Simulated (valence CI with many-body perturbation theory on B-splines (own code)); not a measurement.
## E1 line list for Ra VI

Level of theory: valence CI with perturbative core correlation (CI+MBPT): five valence electrons over a frozen Dirac-Fock core [Xe] 4f14 5d10, radial functions for each j: 9 s, 9 p, 8 d, 6 f, 3 g, 1 h, with the one-electron correlation potential Σ1, the two-electron term Σ2, the three-electron term Σ3, Breit, model QED; selected CI, second order for the rest, scaled by the run's own slope (own B-spline code, finite nucleus).

With an open or low-lying f shell, different configurations can be misplaced against each other by up to about 5,000 cm⁻¹. No measured spectrum was set against this ion. As an estimate, levels hold to about 250 cm⁻¹ or 0.2 % of their energy and the worst to 1 %, as in measured heavy ions of charge 2 to 7; those with d or f electrons hold less well. Core correlation moves these levels by up to 11000 cm⁻¹, and in measured spectra 5 to 20 % of such shifts remained as error; rates that hang on mixing are uncertain with them. Among the levels kept, up to 520 cm⁻¹ of a level comes from second order outside the variational space, and about a tenth of that is noise between levels of different J, which matters for small intervals.

Lines 101 to 150 of 204 in falling wavelength, among levels below 252210 cm⁻¹, chosen from the strongest by gf and those to the six lowest levels. Wavelengths and rates use the calculated energies, so an error of 400 cm⁻¹ moves a line at 1683 Å by 0.67 % and its rate by three times that or more. Electric multipoles are in the length gauge, E1 and E2 with the static RPA response of the core. Weak lines are less certain than strong ones. Lines between different terms over intervals too small for the method are left out, as are lines whose strength nearly cancels. Where a level lies close to another of its J and parity, the split of strength between their lines is uncertain. The highest levels of a list are the least certain.

Levels are named by their leading jj configuration (3d3/2^4 stands for four electrons in 3d with j = 3/2), which in mixed levels can hold well under half, so a name can repeat and another be missing. Letters in brackets count levels of one name in rising energy.

```tsv
λ vac (Å)	Upper	Lower	A (s⁻¹)	S (a.u.) with core polarisation	S without
1683	(6s^2 6p1/2 6p3/2 6d3/2) J=5/2 [a]	(5f5/2 6s^2 6p1/2^2) J=5/2	1.15e+05	1.63e-03	1.47e-03
1672	(6s^2 6p1/2 6p3/2 6d3/2) J=3/2 [a]	(5f5/2 6s^2 6p1/2^2) J=5/2	1.58e+03	1.46e-05	3.28e-05
1605	(6s^2 6p1/2 6p3/2 6d5/2) J=3/2 [a]	(5f5/2 6s^2 6p1/2^2) J=5/2	5.39e+04	4.39e-04	3.65e-04
1568	(6s^2 6p1/2^2 6d5/2) J=5/2	(6s^2 6p3/2^3) J=3/2	1.30e+04	1.48e-04	3.85e-04
1541	(6s^2 6p1/2 6p3/2 6d3/2) J=7/2	(5f5/2 6s^2 6p1/2^2) J=5/2	6.12e+04	8.85e-04	1.87e-03
1495	(6s^2 6p1/2 6p3/2 6d5/2) J=7/2 [a]	(5f5/2 6s^2 6p1/2^2) J=5/2	1.90e+05	2.51e-03	3.84e-03
1454	(6s^2 6p1/2 6p3/2 6d5/2) J=5/2 [a]	(5f5/2 6s^2 6p1/2^2) J=5/2	7.39e+05	6.72e-03	6.71e-03
1410	(6s^2 6p1/2 6p3/2 6d3/2) J=5/2 [b]	(5f7/2 6s^2 6p1/2^2) J=7/2	2.55e+06	2.11e-02	1.96e-02
1382	(6s 6p1/2^2 6p3/2^2) J=1/2	(6s^2 6p3/2^3) J=3/2	2.80e+06	7.30e-03	1.13e-02
1362	(6s 6p1/2^2 6p3/2^2) J=3/2	(6s^2 6p3/2^3) J=3/2	2.43e+06	1.21e-02	2.31e-02
1300	(6s^2 6p1/2 6p3/2 6d3/2) J=5/2 [b]	(5f5/2 6s^2 6p1/2^2) J=5/2	2.14e+05	1.39e-03	1.10e-03
1246	(6s^2 6p1/2^2 7p1/2) J=1/2	(6s^2 6p1/2^2 6d3/2) J=3/2	1.89e+09	3.60e+00	3.61e+00
1229	(6s^2 6p1/2 6p3/2 6d3/2) J=3/2 [b]	(5f5/2 6s^2 6p1/2^2) J=5/2	2.42e+05	8.85e-04	5.23e-04
1204	(6s 6p1/2 6p3/2^3) J=3/2	(5f5/2 6s^2 6p1/2^2) J=5/2	4.71e+05	1.62e-03	1.39e-03
1191	(6s^2 6p1/2^2 7s) J=1/2	(6s^2 6p3/2^3) J=3/2	1.29e+06	2.15e-03	3.27e-03
1151	(6s^2 6p1/2 6p3/2 6d5/2) J=7/2 [b]	(5f5/2 6s^2 6p1/2^2) J=5/2	7.96e+06	4.79e-02	6.35e-02
1137	(6s^2 6p1/2 6p3/2 6d5/2) J=5/2 [b]	(5f5/2 6s^2 6p1/2^2) J=5/2	1.12e+06	4.88e-03	4.48e-03
1088	(6s^2 6p1/2 6p3/2 6d5/2) J=3/2 [b]	(5f5/2 6s^2 6p1/2^2) J=5/2	4.64e+05	1.18e-03	7.32e-04
1066	(6s^2 6p1/2^2 6d3/2) J=3/2	(6s^2 6p1/2 6p3/2^2) J=1/2	2.24e+06	5.36e-03	5.59e-03
1056	(6s^2 6p1/2 6p3/2 6d3/2) J=5/2 [a]	(6s^2 6p3/2^3) J=3/2	1.85e+05	6.44e-04	1.85e-03
1051	(6s^2 6p1/2 6p3/2 6d3/2) J=3/2 [a]	(6s^2 6p3/2^3) J=3/2	1.16e+06	2.66e-03	5.80e-03
1045	(6s^2 6p1/2 6p3/2 6d5/2) J=5/2 [c]	(5f5/2 6s^2 6p1/2^2) J=5/2	1.19e+06	4.01e-03	4.22e-03
1043	(6s^2 6p1/2 6p3/2 6d3/2) J=1/2 [a]	(6s^2 6p3/2^3) J=3/2	7.36e+04	8.26e-05	5.84e-04
1024	(6s^2 6p1/2 6p3/2 6d5/2) J=3/2 [a]	(6s^2 6p3/2^3) J=3/2	5.67e+06	1.20e-02	2.28e-02
1024	(6s^2 6p1/2 6p3/2 7s) J=3/2	(5f5/2 6s^2 6p1/2^2) J=5/2	1.02e+05	2.15e-04	2.36e-04
960.6	(6s^2 6p1/2 6p3/2 6d5/2) J=5/2 [a]	(6s^2 6p3/2^3) J=3/2	2.20e+07	5.78e-02	1.04e-01
947.8	(6s^2 6p1/2^2 6d3/2) J=3/2	(6s^2 6p1/2 6p3/2^2) J=5/2	4.44e+06	7.47e-03	1.76e-02
921.6	(6s 6p1/2^2 6p3/2^2) J=5/2	(6s^2 6p1/2 6p3/2^2) J=5/2	5.84e+07	1.35e-01	2.32e-01
891.0	(6s^2 6p1/2 6p3/2 6d3/2) J=5/2 [b]	(6s^2 6p3/2^3) J=3/2	1.98e+07	4.16e-02	7.06e-02
881.8	(6s^2 6p1/2^2 6d3/2) J=3/2	(6s^2 6p1/2 6p3/2^2) J=3/2	3.25e+05	4.39e-04	1.43e-03
864.4	(6s^2 6p1/2 6p3/2 6d3/2) J=1/2 [b]	(6s^2 6p3/2^3) J=3/2	2.60e+07	1.66e-02	2.92e-02
859.1	(6s 6p1/2^2 6p3/2^2) J=5/2	(6s^2 6p1/2 6p3/2^2) J=3/2	1.19e+08	2.24e-01	3.76e-01
856.9	(6s^2 6p1/2 6p3/2 6d3/2) J=3/2 [b]	(6s^2 6p3/2^3) J=3/2	8.60e+06	1.07e-02	1.02e-02
844.8	(6s 6p1/2 6p3/2^3) J=3/2	(6s^2 6p3/2^3) J=3/2	3.82e+05	4.55e-04	5.19e-05
827.0	(6s 6p1/2^2 6p3/2^2) J=1/2	(6s^2 6p1/2 6p3/2^2) J=1/2	2.77e+08	1.55e-01	2.55e-01
819.7	(6s 6p1/2^2 6p3/2^2) J=3/2	(6s^2 6p1/2 6p3/2^2) J=1/2	2.83e+05	3.07e-04	8.09e-04
814.9	(6s^2 6p1/2 6p3/2 6d3/2) J=1/2 [c]	(6s^2 6p3/2^3) J=3/2	1.23e+07	6.56e-03	1.07e-02
811.5	(6s^2 6p1/2 6p3/2 6d5/2) J=5/2 [b]	(6s^2 6p3/2^3) J=3/2	1.81e+07	2.87e-02	5.59e-02
805.9	(6s^2 6p1/2^2 6d5/2) J=5/2	(6s^2 6p1/2 6p3/2^2) J=5/2	6.92e+07	1.07e-01	1.68e-01
786.2	(6s^2 6p1/2 6p3/2 6d5/2) J=3/2 [b]	(6s^2 6p3/2^3) J=3/2	2.05e+06	1.96e-03	4.00e-03
763.4	(6s^2 6p1/2 6p3/2 6d5/2) J=5/2 [c]	(6s^2 6p3/2^3) J=3/2	1.10e+08	1.45e-01	2.48e-01
757.7	(6s^2 6p1/2^2 6d5/2) J=5/2	(6s^2 6p1/2 6p3/2^2) J=3/2	4.13e+07	5.32e-02	1.02e-01
754.7	(6s^2 6p1/2^2 7s) J=1/2	(6s^2 6p1/2 6p3/2^2) J=1/2	9.18e+07	3.90e-02	5.72e-02
751.9	(6s^2 6p1/2 6p3/2 7s) J=3/2	(6s^2 6p3/2^3) J=3/2	3.67e+06	3.08e-03	4.15e-03
747.9	(6s 6p1/2^2 6p3/2^2) J=3/2	(6s^2 6p1/2 6p3/2^2) J=5/2	5.29e+08	4.37e-01	6.57e-01
711.5	(6s 6p1/2^2 6p3/2^2) J=1/2	(6s^2 6p1/2 6p3/2^2) J=3/2	2.64e+06	9.38e-04	6.22e-04
706.2	(6s 6p1/2^2 6p3/2^2) J=3/2	(6s^2 6p1/2 6p3/2^2) J=3/2	2.42e+08	1.68e-01	2.47e-01
696.0	(6s^2 6p1/2 6p3/2 6d3/2) J=3/2 [a]	(6s^2 6p1/2 6p3/2^2) J=1/2	4.81e+07	3.20e-02	3.33e-02
692.5	(6s^2 6p1/2 6p3/2 6d3/2) J=1/2 [a]	(6s^2 6p1/2 6p3/2^2) J=1/2	2.58e+07	8.46e-03	7.67e-03
684.0	(6s^2 6p1/2 6p3/2 6d5/2) J=3/2 [a]	(6s^2 6p1/2 6p3/2^2) J=1/2	2.05e+07	1.30e-02	1.70e-02
```

Run time: the calculation behind this took 14 min (wall time) on one thread of Intel Xeon at 2.3 GHz. The host was shared with other jobs, which can slow a run.
